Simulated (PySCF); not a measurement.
# Telling isomers of C$_{5}$H$_{14}$OSi$_{3}$ apart by NMR

[PySCF: geometry: GFN2-xTB; shielding tensors at PBE0/pcSseg-1 (GIAO); no solvent model; non-relativistic; fast rotation and ring inversion assumed for equivalent nuclei; single conformer]

δ = σ(ref) − σ, references computed at the same level: TMS for 1H (31.72 ppm), 13C (186.93 ppm). Where no couplings were computed, multiplicities follow the n + 1 count of equivalent neighbours, and m marks all less simple cases (inequivalent or close neighbours, rings, F or P nearby). Shifts are as computed. Against solution values, carbons near 30 ppm lie about +3 ppm off and those near 130 ppm about +5 ppm. Of 1309 compounds with measured shifts, 239 miss one by over three times the rms of a fit or turn the order of signals round; such compounds aren't used in these exercises.

(1) Tabulate the signals of `CCOC1=C[SiH2]C1([SiH3])[SiH3]`, `[SiH3]/C=C/[Si@@H](O[SiH3])C1CC1`, `C=C(C)/C(=C/[SiH3])[SiH2]O[SiH3]` and their relative energies.

(2) What is the quickest way to tell CCOC1=C[SiH2]C1([SiH3])[SiH3] from C=C(C)/C(=C/[SiH3])[SiH2]O[SiH3]?

(3) What is the quickest way to tell [SiH3]/C=C/[Si@@H](O[SiH3])C1CC1 from C=C(C)/C(=C/[SiH3])[SiH2]O[SiH3]?

(4) What is the quickest way to tell CCOC1=C[SiH2]C1([SiH3])[SiH3] from [SiH3]/C=C/[Si@@H](O[SiH3])C1CC1?

Answers

(1) 
| SMILES | carbon types | δC | δH | E rel. (kcal/mol) |
| --- | --- | --- | --- | --- |
| CCOC1=C[SiH2]C1([SiH3])[SiH3] | 2×C 1×CH 1×CH2 1×CH3 | 179.3, 84.3, 66.3, 16.8, 13.0 | 4.55 (m, 2H), 4.12 (s, 6H), 4.00 (q, 2H), 3.91 (t, 1H), 1.47 (t, 3H) | 39.2 |
| [SiH3]/C=C/[Si@@H](O[SiH3])C1CC1 | 3×CH 2×CH2 | 161.0, 149.0, 3.4, 1.9, -0.8 | 7.09 (m, 1H), 6.87 (m, 1H), 5.29 (m, 1H), 5.17 (s, 3H), 4.27 (d, 3H), 0.72 (m, 1H), 0.60 (m, 1H), 0.48 (m, 1H), 0.25 (m, 1H), -0.38 (m, 1H) | 0.0 |
| C=C(C)/C(=C/[SiH3])[SiH2]O[SiH3] | 2×C 1×CH 1×CH2 1×CH3 | 177.6, 165.7, 142.3, 116.3, 26.3 | 7.04 (q, 1H), 5.37 (s, 2H), 5.05 (s, 3H), 5.01 (m, 1H), 4.97 (m, 1H), 4.28 (d, 3H), 1.85 (s, 3H) | 5.4 |

Energies are electronic energies at PBE0/pcSseg-1 on these geometries, without zero-point or thermal terms, each for the one conformer computed, which needn't be the lowest.

(2) Both give the same number of carbon signals, with the same numbers of each carbon type, so the positions decide. The first has an allylic fully substituted sp3 carbon bonded to 3 Si (C) at 13.0 ppm, the second an alkene CH at 142.3 ppm. Their most deshielded carbons lie at 179.3 and 177.6 ppm. In the proton spectra the most deshielded non-exchanging signals are 4.55 (m, 2H) and 7.04 (q, 1H).

(3) Both give the same number of carbon signals, but DEPT or the intensities differ. The first has a three-membered-ring carbon (CH2) at 3.4 ppm, the second a fully substituted alkene carbon (C) at 177.6 ppm. Their most deshielded carbons lie at 161.0 and 177.6 ppm.

(4) Both give the same number of carbon signals, but DEPT or the intensities differ. The first has an alkene carbon bearing oxygen (C) at 179.3 ppm, the second an alkene CH at 161.0 ppm. In the proton spectra the most deshielded non-exchanging signals are 4.55 (m, 2H) and 7.09 (m, 1H).

Cost: 3 timed runs behind this (PBE0/pcSseg-1 NMR shielding; inputs of 23 atoms) needed 74 s to 2.3 min of wall time each, on one thread of Arm Neoverse N1 or Arm Neoverse V1. The hosts were shared, so the times are rough.
